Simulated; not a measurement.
Reactions of C₂H₇FSeSi, SMILES `C[Si](C)(F)[SeH]`.

Computed with an electronic-structure code on PBE0-D4/def2-TZVP structures; ΔE is electronic, products minus reactants. CCSD(T)/CBS is the MP2 limit (def2-TZVPP, def2-QZVPP) plus CCSD(T) − MP2 in def2-TZVPP, frozen cores. This one scheme is used for every species. DFT in def2-TZVPP. Triplets are unrestricted, without spin–orbit coupling. For Br, Se outer-core shells are correlated without core-valence functions, which leaves a few kJ/mol of doubt a bond. Scalar relativity is left out up to krypton. One conformer a species, not always the lowest.

```
                                                                               reaction  ωB97M-V (kcal/mol)  PBE-D4 (kcal/mol)  CCSD(T)/CBS(def2) (kcal/mol)
            `C[Si](C)(F)[SeH]` + `[NH2][AlH][OH]` → `C[SiH](F)[SeH]` + `C[NH][AlH][OH]`                22.8               21.5                          22.7
       `C[Si](C)(F)[SeH]` + `O[SiH2][SiH](O)F` → `CO[SiH2][SiH](O)F` + `C[SiH](F)[SeH]`                25.4               24.8                          25.3
                                       `C[Si](C)(F)[SeH]` + H–F → `C[Si](C)(F)F` + H₂Se               -23.8              -20.2                         -21.9
                  `C[Si](C)(F)[SeH]` + `FC1(S)C=N1` → `FC1([SeH])C=N1` + `C[Si](C)(F)S`                 1.2                1.1                           1.3
                                       `C[Si](C)(F)[SeH]` + H₂ → `C[SiH](F)[SeH]` + CH₄                -4.4               -4.2                          -4.5
                          `C[Si](C)(F)[SeH]` + `COCC#N` → `C[Si](C)(F)C#N` + `COC[SeH]`                 9.3                9.5                           9.0
                                      `C[Si](C)(F)[SeH]` + HBr → `C[Si](C)(F)Br` + H₂Se               -10.8               -9.4                         -10.2
                                     `C[Si](C)(F)[SeH]` + `BF` → `C[Si](C)(F)BF` + H₂Se                25.1               22.7                          25.4
                              `C[Si](C)(F)[SeH]` → `[CH2]` (triplet) + `C[SiH](F)[SeH]`               116.8              117.1                         115.8
`C[Si](C)(F)[SeH]` + `[BH2][Al]([CH3])[CH3]` → `B[Si](C)(C)F` + `[CH3][Al]([CH3])[SeH]`               -16.3              -16.0                         -16.6
```

Largest T1 diagnostic: 0.013, for `BF`.

Wall times of runs on species here (2 to 13 atoms): PBE-D4/def2-TZVPP single point (25 runs), 0.1 to 4.3 s each on 2 to 4 threads, plus one NVIDIA H100 GPU for 3 of the runs; B97M-V/def2-TZVPP single point (20 runs), 0.15 to 12 s each on 2 to 4 threads, plus one NVIDIA H100 GPU for one of the runs; MP2/def2-QZVPP single point (16 runs), 4.8 to 32 s each on 2 to 4 threads, plus one NVIDIA H100 GPU for 4 of the runs; PBE0-D4/def2-TZVP vibrational analysis (20 runs), 0.15 s to 5.5 min each on 2 to 4 threads, plus one NVIDIA H100 GPU for one of the runs. They ran on various AMD EPYC and Arm Neoverse processors (where recorded). Some hosts and some GPUs were shared with other jobs. The program was a development build.
